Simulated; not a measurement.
Geometry optimisation, DFT PBEsol, scalar-relativistic, plane waves, PAW.

Input:

```yaml
crystal:
  lattice:
    - [0.0, 5.43, 5.43]
    - [5.43, 0.0, 5.43]
    - [5.43, 5.43, 0.0]
  atoms:
    - { symbol: Si, position: [0.0, 0.0, 0.0] }
    - { symbol: Si, position: [0.125, 0.125, 0.125] }
    - { symbol: Si, position: [0.0, 0.0, 0.5] }
    - { symbol: Si, position: [0.125, 0.125, 0.625] }
    - { symbol: Si, position: [0.0, 0.5, 0.0] }
    - { symbol: Si, position: [0.125, 0.625, 0.125] }
    - { symbol: Si, position: [0.0, 0.5, 0.5] }
    - { symbol: Si, position: [0.125, 0.625, 0.625] }
    - { symbol: Si, position: [0.5, 0.0, 0.0] }
    - { symbol: Si, position: [0.625, 0.125, 0.125] }
    - { symbol: Si, position: [0.5, 0.0, 0.5] }
    - { symbol: Si, position: [0.625, 0.125, 0.625] }
    - { symbol: Si, position: [0.5, 0.5, 0.0] }
    - { symbol: Si, position: [0.625, 0.625, 0.125] }
    - { symbol: Si, position: [0.5, 0.5, 0.5] }
    - { symbol: Si, position: [0.625, 0.625, 0.625] }
    - { symbol: F, position: [0.86745265, 0.37778727, 0.37633101] }
total_charge: -1
basis:
  ecutwfc: 420.0
kpoints:
  mp_grid: { grid: [2, 2, 2] }
hamiltonian:
  xc: pbesol
  pseudopotentials: { kind: paw, paw: { folder: soft_1 } }
scf:
  occupations: { method: gaussian, width: 0.05 }
  lower_state_search: "off"
relax:
  f_tol: 0.03
  max_steps: 60
  adjacent_minimum: "off"
output:
  write_density: true
  write_potential: true
  elf: true
  volumetric_format: npy
```

Launched with:

```bash
$ dft run input.yaml --threads 1 --pin off --max-ram 3072MiB --backend cpu --events-out ev --progress --plain --runs-dir out
```

Q: Where does it end, and by what steps?

A: It converged. Limits of this set-up: PAW files made for another functional, a small cell, in which the defect meets its images, a typed lattice constant that wasn't relaxed here, charged cell in a uniform background, uncorrected. After 2 steps the energy has fallen by 0.020 eV; F17 moved furthest, 0.03 Å.

```
step  energy less start (eV)  largest force component (eV/Å)  accepted
   0                  0.0000                           0.205       yes
   1                 -0.0190                           0.062       yes
   2                 -0.0204                           0.019       yes
```

```xyz
17
Lattice="0.0000 5.4300 5.4300 5.4300 0.0000 5.4300 5.4300 5.4300 0.0000" Properties=species:S:1:pos:R:3
Si -0.009 0.008 0.009
Si 1.351 1.355 1.354
Si 2.711 2.718 -0.006
Si 4.075 4.077 1.355
Si 2.713 -0.005 2.717
Si 4.075 1.355 4.078
Si 5.437 2.719 2.719
Si 6.782 4.080 4.079
Si -0.010 2.699 2.700
Si 1.360 4.069 4.070
Si 2.730 5.438 2.700
Si 4.071 6.787 4.059
Si 2.730 2.699 5.439
Si 4.072 4.058 6.788
Si 5.424 5.435 5.436
Si 6.800 6.788 6.788
F 4.082 6.773 6.776
```

Whether the end is a true minimum wasn't checked by a vibrational analysis.

Time of the run: 65 s on 1 thread of Intel(R) Xeon(R) Processor @ 2.50GHz (Skylake/Cascade Lake), on a shared host, peak memory 0.56 GiB.
